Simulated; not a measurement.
`C[B](C)[AlH2]` + `N/C=C/[SiH3]` → `C[BH][AlH2]` + `C/C(N)=C\[SiH3]` at 600 K and 1 bar (redistribution).

Calculated with an electronic-structure code (gas phase, PBE0-D4/def2-TZVP geometries, no zero-point term in ΔE). CBS: MP2 limit from def2 TZ/QZ plus the TZ coupled-cluster correction, frozen cores. Double bonds are as drawn, so ΔE can hold a change between cis and trans. One conformer a species, not always the lowest.

```json
{"species": "`C[B](C)[AlH2]`", "CCSD(T)/CBS energy (Eh)": "-347.69710", "H − E (kJ/mol)": "300.7", "S (J/(mol·K))": "445.2"}
{"species": "`N/C=C/[SiH3]`", "CCSD(T)/CBS energy (Eh)": "-424.07389", "H − E (kJ/mol)": "279.5", "S (J/(mol·K))": "402.8"}
{"species": "`C[BH][AlH2]`", "CCSD(T)/CBS energy (Eh)": "-308.41859", "H − E (kJ/mol)": "211.6", "S (J/(mol·K))": "387.4"}
{"species": "`C/C(N)=C\\[SiH3]`", "CCSD(T)/CBS energy (Eh)": "-463.33913", "H − E (kJ/mol)": "365.9", "S (J/(mol·K))": "474.4"}
```

H − E and S are ideal-gas, rigid-rotor, harmonic terms from PBE0-D4/def2-TZVP, for one conformer and one mirror image of each species. 1 Eh = 2625.50 kJ/mol, R = 8.31446 J/(mol·K).

Task: By hand: ΔE, ΔH, ΔS and ΔG.

Result: ΔE = (-308.41859) + (-463.33913) − (-347.69710) − (-424.07389) = 0.01327 Eh = 34.8 kJ/mol. Δ(H − E) = 211.6 + 365.9 − 300.7 − 279.5 = -2.7, so ΔH = 32.1 kJ/mol. ΔS = 387.4 + 474.4 − 445.2 − 402.8 = 13.8 J/(mol·K). ΔG = 32.1 − 600 × (13.8)/1000 = 23.8 kJ/mol.

Task: By hand: the equilibrium constant, and the temperature at which ΔG would vanish if ΔH and ΔS stayed fixed.

Result: log₁₀ K = −ΔG/(RT ln 10) = -2.1. ΔG = 0 at ΔH/ΔS = 2326 K, though so small a ΔS makes that figure unsure.

The number of gas molecules stays the same, so ΔS is small and ΔH decides. A doubt of 5 kJ/mol in ΔE shifts log₁₀ K by 0.4 here. Other conformers and mirror images would add mixing entropy, several J/(mol·K) or more a flexible species. Modes under 60 cm⁻¹, often nearly free rotors, make the harmonic entropy too high. These are equilibria of isolated gas molecules and say nothing of rates. Largest T1 diagnostic: 0.012 (customary marks: 0.02 for closed shells, 0.045 for open ones).

Wall-clock times of runs on species here (9 to 14 atoms): PBE0-D4/def2-TZVP relaxation (4 runs), 6 to 46 s each; PBE0-D4/def2-TZVP vibrational analysis (4 runs), 33 s to 4.8 min each. They ran on 2 to 4 threads of various AMD EPYC and Arm Neoverse processors (where recorded). Some hosts were shared, so the times are rough. The program was a development build.
